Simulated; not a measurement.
One change: `C=C=C[SiH2]C` becomes `C=C=CCF`.

PBE0-D4/def2-TZVP geometries, multiplicity 1. Each molecule was computed in one conformer, which needn't be the lowest.

```tsv
property	`C=C=C[SiH2]C`
HOMO energy (B3LYP/def2-TZVPP) / eV	-7.21
HOMO energy (PBE/def2-TZVPP) / eV	-6.29
LUMO energy (PBE0/def2-TZVPP) / eV	-0.06
HOMO–LUMO gap (PBE0/def2-TZVPP) / eV	7.37
LUMO energy (ωB97M-V/def2-TZVPP) / eV	2.01
size of the dipole moment (PBE/def2-TZVPP) / D	0.73
```

Q: What does the change do to each property? (An estimate is asked.)

A: The calculation gave: 
| property | `C=C=CCF` | shift |
| --- | --- | --- |
| HOMO energy (B3LYP/def2-TZVPP) / eV | -7.65 | -0.44 |
| HOMO energy (PBE/def2-TZVPP) / eV | -6.67 | -0.38 |
| LUMO energy (PBE0/def2-TZVPP) / eV | -0.04 | 0.02 |
| HOMO–LUMO gap (PBE0/def2-TZVPP) / eV | 7.82 | 0.45 |
| LUMO energy (ωB97M-V/def2-TZVPP) / eV | 2.06 | 0.05 |
| size of the dipole moment (PBE/def2-TZVPP) / D | 1.78 | 1.05 |

Dipoles are sizes alone; their direction can turn.

B3LYP here is the variant with VWN-RPA as its local correlation; programs differ in this.

Positive LUMOs are unbound, so they and the gaps depend on the basis.

Wall times of runs on species here (10 to 13 atoms): PBE0-D4/def2-TZVPP single point (2 runs), 2 to 2.7 s each; B97M-V/def2-TZVPP single point, 7 s; PBE0-D4/def2-TZVP relaxation (2 runs), 26 to 32 s each; PBE0-D4/def2-TZVP vibrational analysis, 1.7 min. They ran on 4 threads of AMD EPYC 7B13 (where recorded). Some hosts were shared, so the times are rough. The program was a development build.
